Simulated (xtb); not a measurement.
xtb input (GFN1-xTB):

```bash
xtb mol.xyz --gfn 1 --opt tight --chrg 1 --uhf 0
```
mol.xyz:
```
3

C     -0.00000000    -0.00000000    -0.51434260
O      0.00000000     0.00000000     0.58709749
H     -0.00000000    -0.00000000    -1.61072432
```

Output:

```
           -------------------------------------------------
          |                Calculation Setup                |
           -------------------------------------------------

           -------------------------------------------------
          |                 G F N 1 - x T B                 |
           -------------------------------------------------

        Reference                      10.1021/acs.jctc.7b00118
      * Hamiltonian:
        H0-scaling (s, p, d)           1.850000    2.250000    2.000000
        zeta-weighting                 0.000000
      * Dispersion:
        s8                             2.400000
        a1                             0.630000
        a2                             5.000000
        s9                             0.000000
      * Repulsion:
        kExp                           1.500000
        rExp                           1.000000
      * Coulomb:
        alpha                          2.000000
        third order                    atomic
        anisotropic                    false
      * Halogen bond correction:
        rad-scale                      1.300000
        damping                        0.440000

          ...................................................
          :                      SETUP                      :
          :.................................................:
          :  # basis functions                  10          :
          :  # atomic orbitals                  10          :
          :  # shells                            6          :
          :  # electrons                        10          :
          :  # halogen bonds                     0          :
          :  max. iterations                   250          :
          :  Hamiltonian                  GFN1-xTB          :
          :  restarted?                      false          :
          :  GBSA solvation                  false          :
          :  PC potential                    false          :
          :  electronic temp.          300.0000000     K    :
          :  accuracy                    1.0000000          :
          :  -> integral cutoff          0.2500000E+02      :
          :  -> integral neglect         0.1000000E-07      :
          :  -> SCF convergence          0.1000000E-05 Eh   :
          :  -> wf. convergence          0.2000000E-04 e    :
          :  Broyden damping             0.4000000          :
          :  net charge                          1          :
          :  unpaired electrons                  0          :
          ...................................................

 iter      E             dE          RMSdq      gap      omega  full diag
   1     -6.7525516 -0.675255E+01  0.611E+00    8.18       0.0  T
   2     -6.7929941 -0.404425E-01  0.445E+00    7.92       1.0  T
   3     -6.8182334 -0.252393E-01  0.217E+00    8.00       1.0  T
   4     -6.8191413 -0.907982E-03  0.361E-01    7.94       1.0  T
   5     -6.8195106 -0.369291E-03  0.103E-01    7.97       1.0  T
   6     -6.8195472 -0.365795E-04  0.413E-03    7.96      14.0  T
   7     -6.8195473 -0.402376E-07  0.169E-03    7.96      34.2  T
[...]
         6                         -0.6772222             -18.4282 (LUMO)
         7                         -0.6772222             -18.4282
         8                         -0.4664637             -12.6931
         9                         -0.2455562              -6.6819
        10                          1.0680270              29.0625
      -------------------------------------------------------------
                  HL-Gap            0.2972052 Eh            8.0874 eV
             Fermi-level           -0.8258248 Eh          -22.4718 eV

 SCC (total)                   0 d,  0 h,  0 min,  0.000 sec
 SCC setup                      ...        0 min,  0.000 sec (  4.666%)
 Dispersion                     ...        0 min,  0.000 sec (  0.845%)
 classical contributions        ...        0 min,  0.000 sec (  0.327%)
 integral evaluation            ...        0 min,  0.000 sec ( 34.516%)
 iterations                     ...        0 min,  0.000 sec ( 12.338%)
 molecular gradient             ...        0 min,  0.000 sec ( 41.644%)
 printout                       ...        0 min,  0.000 sec (  4.795%)

         :::::::::::::::::::::::::::::::::::::::::::::::::::::
         ::                     SUMMARY                     ::
         :::::::::::::::::::::::::::::::::::::::::::::::::::::
         :: total energy              -6.714974664235 Eh    ::
         :: gradient norm              0.000161984732 Eh/a0 ::
         :: HOMO-LUMO gap              8.087364936172 eV    ::
         ::.................................................::
         :: SCC energy                -6.827327771559 Eh    ::
         :: -> electrostatic           0.219195093046 Eh    ::
         :: repulsion energy           0.112615194233 Eh    ::
         :: dispersion energy         -0.000262086909 Eh    ::
         :: halogen bond corr.         0.000000000000 Eh    ::
         :: add. restraining           0.000000000000 Eh    ::
         :: total charge               1.000000000000 e     ::
         :::::::::::::::::::::::::::::::::::::::::::::::::::::

           -------------------------------------------------
          |                Property Printout                |
           -------------------------------------------------

    * Orbital Energies and Occupations

         #    Occupation            Energy/Eh            Energy/eV
      -------------------------------------------------------------
         1        2.0000           -1.2542150             -34.1289
         2        2.0000           -1.0820357             -29.4437
         3        2.0000           -1.0499861             -28.5716
         4        2.0000           -1.0499861             -28.5716
         5        2.0000           -0.9744274             -26.5155 (HOMO)
         6                         -0.6772222             -18.4282 (LUMO)
         7                         -0.6772222             -18.4282
         8                         -0.4664637             -12.6931
         9                         -0.2455562              -6.6819
        10                          1.0680270              29.0625
      -------------------------------------------------------------
                  HL-Gap            0.2972052 Eh            8.0874 eV
             Fermi-level           -0.8258248 Eh          -22.4718 eV

  Mulliken/CM5 charges         n(s)   n(p)   n(d)
     1C     0.67882  0.68059   1.141  2.180  0.000
     2O     0.02562 -0.03148   1.694  4.281  0.000
     3H     0.29556  0.35089   0.704  0.000  0.000

Wiberg/Mayer (AO) data.
largest (>0.10) Wiberg bond orders for each atom

 ---------------------------------------------------------------------------
     #   Z sym  total        # sym  WBO       # sym  WBO       # sym  WBO
 ---------------------------------------------------------------------------
     1   6 C    3.549 --     2 O    2.663     3 H    0.886
     2   8 O    2.682 --     1 C    2.663
     3   1 H    0.906 --     1 C    0.886
 ---------------------------------------------------------------------------

Topologies differ in total number of bonds
Writing topology from bond orders to xtbtopo.mol

 dipole moment from electron density (au)
     X       Y       Z
  -0.0000  -0.0000  -1.6690  total (Debye):    4.242

           -------------------------------------------------
          |                Geometry Summary                 |
           -------------------------------------------------

      molecular mass/u    :       29.0180816
   center of mass at/Å    :       -0.0000000      -0.0000000       0.0519717
  moments of inertia/u·Å² :        0.6116105E-20   0.1103583E+02   0.1103583E+02
rotational constants/cm⁻¹ :        0.2756269E+22   0.1527537E+01   0.1527537E+01

 * 1 selected distances

     #   Z          #   Z                                           value/Å
     1   6 C        2   8 O                                       1.0909943 (max)

 * 1 distinct bonds (by element types)

   Z      Z             #   av. dist./Å        max./Å        min./Å
   6 C    8 O           1     1.0909943     1.0909943     1.0909943

optimized geometry written to: xtbopt.xyz

           -------------------------------------------------
          | TOTAL ENERGY               -6.714974664235 Eh   |
          | GRADIENT NORM               0.000161984732 Eh/α |
          | HOMO-LUMO GAP               8.087364936172 eV   |
           -------------------------------------------------
Note: The following floating-point exceptions are signalling: IEEE_UNDERFLOW_FLAG IEEE_DENORMAL
normal termination of xtb

------------------------------------------------------------------------
------------------------------------------------------------------------
 total:
 SCF:
 ANC optimizer:
```
